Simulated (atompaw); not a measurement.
## How hard is this Np (Z = 93) PAW (atompaw) potential?

atompaw 4.2.0.5 input, output lines left out:

```
Np 93
GGA-PBE scalarrelativistic loggrid 2001 logderivrange -6 5 276
7 7 6 5 0 0
7 1 0
6 2 1
5 3 4
0 0 0
c
c
c
c
c
v
v
c
c
c
c
v
v
c
c
c
v
c
v
3
3.00 2.50 2.65 2.70
n
n
y
4.7
n
y
1.45
n
custom rrkj vanderbiltortho sinc
bessel
2.10
3.00
3.00
3.00
3.00
3.00
3.00
1.55
```

The pseudo-atom Hamiltonian at the reference potential is diagonalised in spherical Bessel functions j_l(qr) that vanish at 20 bohr, with q² up to the cutoff. All-electron valence levels (Ry): 6s -3.6717, 7s -0.3164, 6p -1.7634, 7p -0.0836, 6d -0.1663, 5f -0.3140.

Question: How do the lowest levels (Ry) of each channel move with the cutoff, and are there ghosts?

Answer:

```tsv
cutoff (Ry)	s #1	s #2	s #3	p #1	p #2	d #1	d #2	f #1	Σ f·Δε (mRy)
8	-3.6381	-0.3163	-0.0018	-1.7618	-0.0675	-0.1614	0.0494	-0.2423	368.6
12	-3.6706	-0.3164	-0.0018	-1.7631	-0.0798	-0.1662	0.0492	-0.3097	21.2
15	-3.6714	-0.3164	-0.0018	-1.7634	-0.0832	-0.1662	0.0492	-0.3137	2.2
21	-3.6715	-0.3164	-0.0018	-1.7634	-0.0834	-0.1663	0.0492	-0.3139	1.0
25	-3.6716	-0.3164	-0.0018	-1.7634	-0.0835	-0.1663	0.0492	-0.3140	0.3
35	-3.6717	-0.3164	-0.0018	-1.7634	-0.0835	-0.1663	0.0492	-0.3140	0.1
400	-3.6717	-0.3164	-0.0018	-1.7634	-0.0835	-0.1663	0.0492	-0.3140	0.0
```

Result: no extra level below or beside the all-electron valence levels (s, p, d, f tested); 10 mRy is reached at 15 Ry and 1 mRy at 25 Ry.

The atompaw run behind this took 20 s of wall time on one thread (processor not recorded).
